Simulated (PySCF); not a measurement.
The aim was a calculation of C$_{2}$H$_{7}$F$_{2}$NSi, singlet, at a GFN2-xTB geometry with PySCF with PBE0/6-31G.

Input for PySCF:
```python
from pyscf import gto, scf, dft

mol = gto.Mole()
mol.atom = '''
    C    -2.02877483   -1.15631481   -0.59045311
    N    -1.12269342   -0.04389689   -0.77545399
    Si    0.32703403    0.20540798    0.08485809
    C     1.72799337   -1.05597107   -0.00759350
    F     0.83739770    1.65030676   -0.38661483
    F    -0.05509926    0.41769281    1.62911870
    H    -1.78795461   -2.00236491   -1.24278265
    H    -1.97164159   -1.48836908    0.44310654
    H    -3.05151609   -0.83838918   -0.79676130
    H    -1.21420347    0.38029210   -1.68532957
    H     1.39083638   -2.04763903    0.28119223
    H     2.13668298   -1.12832790   -1.01152535
    H     2.54217667   -0.78191620    0.65800958
'''
mol.basis = '6-31g'
mol.verbose = 3
mol.build()

mf = dft.RKS(mol)
mf.xc = '25*HF + 0.75*PBE, PBE'
mf.kernel()
```

The log (banner, timings and long lists left out):

```
converged SCF energy = -2412.60669889781
```

Task: What went wrong, and how is it mended?

Result: Exact exchange was typed in per cent. The run ends without an error, but with the wrong result: -2412.60670 Eh against -623.88116 Eh for the correct input (-1788.73 Eh). Signs: functional in use 25*HF + 0.75*PBE, PBE in place of pbe0. Mend: '0.25*HF + 0.75*PBE, PBE'.
```diff
 mf = dft.RKS(mol)
-mf.xc = '25*HF + 0.75*PBE, PBE'
+mf.xc = 'pbe0'
 mf.kernel()
```
